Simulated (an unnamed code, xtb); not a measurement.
**Isomers of C3H5FO3S in order of energy**

5 gas-phase structures of C3H5FO3S, from a drawn sample of its isomers (lower ones may exist). Each was relaxed with GFN2-xTB; where two conformers were screened, the lower at r2SCAN-D4/def2-SVP is listed:

A. `C[C@@H]1O[S@@](=O)O[C@@H]1F`, a singlet
B. `O=S1(=O)OCC[C@@H]1F`, a singlet
C. `C[C@@]1(F)CO[S@@](=O)O1`, a singlet
D. `O=S1(=O)CC[C@H](F)O1`, a singlet
E. `O=[S@@]1OC[C@H](CF)O1`, a singlet

Make a reasoned guess at their ranking by r2SCAN-D4/def2-SVP single-point energy.

Calculated order at r2SCAN-D4/def2-SVP: C (0.000), A (0.105), D (0.317), E (0.466), B (0.874) eV.

Energies above the lowest of each column, in eV; the last columns are at B3LYP/def2-SVP geometries and were run for some of them only (a dash: not run or not comparable):

```csv
structure,GFN2-xTB,HF/STO-3G,r2SCAN-D4/def2-SVP,B3LYP/def2-SVP,CCSD(T)/def2-SVP + ΔMP2/def2-TZVPP
C,0.000,0.000,0.000,0.000,0.000
A,0.084,0.128,0.105,0.062,0.077
D,0.756,5.579,0.317,0.646,–
E,0.406,0.364,0.466,0.550,0.515
B,1.183,5.984,0.874,–,–
```

Every level run on C puts it lowest or level with the lowest. Flexible structures stand in one conformer each, not always the lowest. Frequencies (GFN2-xTB) were run for A, C, E alone. ΔMP2 is the change of the MP2 energy from the smaller to the larger basis.

Over these structures GFN2-xTB departs from r2SCAN-D4/def2-SVP by 0.192 eV on average once a common shift is removed. The r2SCAN-D4/def2-SVP energy: about 2.2 s on a shared host (unnamed code, xtb 6.7.1).

Hardware for the timed runs behind this: 4 threads of Arm Neoverse V1. The machines were shared with other jobs. The unnamed code was a development build.
